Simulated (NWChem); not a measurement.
System: bifluoride (HF$_{2}$ anion); SMILES of its parts F.[F-]

```xyz
3

F      0.0000     0.0000    -1.1503
H      0.0000     0.0000     0.0000
F      0.0000     0.0000     1.1503
```
Atoms are numbered in this order, from 1.

Program: NWChem. Pople sets run with spherical d functions. Sets without diffuse functions describe the anion's extra electron poorly. Geometry: optimised at B3LYP/def2-SVPD. B3LYP is NWChem's, with the RPA form of VWN correlation. Atomic charges in e: unrestrained fits to the electrostatic potential beside Mulliken populations; the two definitions need not agree.

For level B3LYP/def2-SVP:

```
Item         Result
-----------  ------
Mulliken F1   -0.65
Mulliken F3   -0.65
```

Q: What are these values for level Hartree-Fock/6-31G*?

A: Mulliken F1: -0.81
Mulliken F3: -0.81
